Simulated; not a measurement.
System: thallium atom, Tl, net charge 0, doublet state.

Quantity: electron affinity (to the triplet state of charge -1; a negative value means that the extra electron is unbound and the number depends on the basis; each state is the SCF solution reached for its spin), in eV. Conventions: valence correlation only, UHF/UKS for unpaired electrons, spin-orbit terms neglected. The frozen core is the preceding noble-gas configuration, with the filled d and f shells of earlier blocks. Elements after Kr use the def2 effective core potentials (scalar-relativistic). Only the aug- sets hold the full diffuse shells that anions need, so the other rows hang on the basis. CBS marks a two-point X^-3 extrapolation of the correlation energy; Hartree-Fock from the larger set.

```tsv
level	program	electron affinity (eV)
HF/def2-SVPD	unnamed code	-0.29
HF/def2-TZVPPD	unnamed code	-0.11
PBE/def2-TZVPD	unnamed code	0.30
r2SCAN/def2-TZVPD	unnamed code	0.35
PBE0/def2-TZVPD	unnamed code	0.28
CAM-B3LYP/def2-TZVPD	unnamed code	0.21
wB97X-V/def2-TZVPD	unnamed code	0.07
wB97X/def2-TZVPD	unnamed code	0.00
MP2/CBS(def2-TZVPPD,def2-QZVPPD)	unnamed code	0.21
RI-MP2/def2-TZVPPD	unnamed code	0.12
RI-MP2/def2-QZVPPD	unnamed code	0.20
SCS-MP2/def2-TZVPPD	unnamed code	0.04
CCSD/def2-QZVPPD	unnamed code	0.23
CCSD(T)/def2-SVPD	unnamed code	-0.05
```

The program is a first-principles code.
